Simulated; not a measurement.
A set of 12 reactions (group exchange), with CCSD(T)/CBS values in kJ/mol:

```tsv
reaction	ΔE
`COB(Br)C(C)C` + `[OH][GaH][OH]` → `C[CH](C)[Ga]([OH])[OH]` + `COBBr`	10.9
`B[CH](Cl)[GeH3]` + `F[SiH2][O][GeH3]` → `[BH2][GeH2][O][SiH2]F` + `Cl[CH2][GeH3]`	35.6
`OBNCS` + `BCCl` → `BC(Cl)BO` + `NCS`	88.1
`C=NB[SeH]` + `O[SiH2][SiH3]` → `O[SiH]([SiH3])[SeH]` + `BN=C`	-20.6
`[SiH3]C[AsH2]` + `BN=C` → `C=NBC[SiH3]` + `[AsH3]`	-34.5
`C[SiH2]OB[SiH3]` + `[Br][InH][Br]` → `[CH3][In]([Br])[Br]` + `[SiH3]BO[SiH3]`	10.1
`[OH][GeH]([PH2])[Br]` + `N[SiH3]` → `N[SiH2]P` + `[OH][GeH2][Br]`	11.9
`C[Si](C)(F)Br` + BH₃ → `B[Si](C)(C)F` + HBr	137.8
`BN=CO` + `CF` → `BF` + `C/N=C/O`	-68.1
`[F][Al]([F])[SeH]` + `[Cl][GaH][Cl]` → `[Cl][Ga]([Cl])[SeH]` + `[F][AlH][F]`	12.0
`O[SiH2]BO[SiH3]` + `OCS` → `BO[SiH3]` + `O[SiH2]OCS`	-156.7
`CCB1CC1` + `OCC[AsH2]` → `[AsH2]CB1CC1` + `CCCO`	-35.4
```

Isolated molecules relaxed with PBE0-D4/def2-TZVP; ΔE leaves out vibrations. CBS: MP2 limit from def2 TZ/QZ plus the TZ coupled-cluster correction, frozen cores. This one scheme is used for every species. Functionals use def2-TZVPP. B3LYP here is the variant with VWN-RPA as its local correlation; programs differ in this. def2 core potentials past Kr. For As, Br, Ga, Ge, In, Se outer-core shells are correlated without core-valence functions, which leaves a few kJ/mol of doubt a bond. Scalar relativity is left out up to krypton. One conformer a species, not always the lowest.

Problem. Give the mean, mean absolute and largest difference (level minus CCSD(T)/CBS, kJ/mol) for: PBE-D4, PBE0-D4, B3LYP-D4, ωB97M-V, PBE, r2SCAN, PBE0, B3LYP, MP2/def2-TZVPP, SCS-MP2/def2-TZVPP, MP2/def2-QZVPP, SCS-MP2/def2-QZVPP, HF/CBS(def2), CCSD/CBS(def2). (Estimate.)

Solution. Computed: 
```json
{"level": "PBE-D4", "mean": "2.2", "mean absolute": "6.5", "largest": "19.8"}
{"level": "PBE0-D4", "mean": "2.2", "mean absolute": "5.0", "largest": "12.4"}
{"level": "B3LYP-D4", "mean": "1.9", "mean absolute": "3.6", "largest": "14.2"}
{"level": "ωB97M-V", "mean": "2.2", "mean absolute": "3.7", "largest": "8.4"}
{"level": "PBE", "mean": "1.9", "mean absolute": "6.6", "largest": "21.2"}
{"level": "r2SCAN", "mean": "2.2", "mean absolute": "4.2", "largest": "14.0"}
{"level": "PBE0", "mean": "2.1", "mean absolute": "5.2", "largest": "15.1"}
{"level": "B3LYP", "mean": "1.5", "mean absolute": "4.2", "largest": "15.3"}
{"level": "MP2/def2-TZVPP", "mean": "0.3", "mean absolute": "5.1", "largest": "-10.1"}
{"level": "SCS-MP2/def2-TZVPP", "mean": "0.3", "mean absolute": "4.0", "largest": "-8.4"}
{"level": "MP2/def2-QZVPP", "mean": "0.2", "mean absolute": "4.4", "largest": "11.3"}
{"level": "SCS-MP2/def2-QZVPP", "mean": "0.3", "mean absolute": "3.4", "largest": "-8.3"}
{"level": "HF/CBS(def2)", "mean": "1.2", "mean absolute": "6.7", "largest": "-10.7"}
{"level": "CCSD/CBS(def2)", "mean": "0.1", "mean absolute": "1.2", "largest": "-3.5"}
```

The largest T1 diagnostic in the set is 0.016, for `BN=C` (customary mark 0.02).

CCSD(T)/CBS is a level of theory with its own doubt, and the functionals carry their triple-zeta basis error, so these figures describe this set and don't rank the functionals.

Wall times of runs on species here (2 to 17 atoms): PBE-D4/def2-TZVPP single point (47 runs), 0.35 to 9 s each on 2 to 4 threads, plus one NVIDIA H100 GPU for 3 of the runs; B3LYP-D4/def2-TZVPP single point (47 runs), 0.45 to 9.5 s each on 2 to 4 threads, plus one NVIDIA H100 GPU for 3 of the runs; wB97M-V/def2-TZVPP single point (47 runs), 1.1 to 20 s each on 2 to 4 threads, plus one NVIDIA H100 GPU for 3 of the runs; CCSD(T)/def2-QZVPP single point (7 runs), 4.6 s to 2.5 min each on 2 to 4 threads, plus one NVIDIA H100 GPU for one of the runs; PBE0-D4/def2-TZVP relaxation (47 runs), 1.4 s to 2 min each on 2 to 4 threads, plus one NVIDIA H100 GPU for 4 of the runs; PBE0-D4/def2-TZVP vibrational analysis (34 runs), 2.1 s to 3.5 min each on 2 to 4 threads. They ran on various AMD EPYC, Arm Neoverse and Intel Xeon processors (where recorded). Some hosts and some GPUs were shared, and the program was a development build.
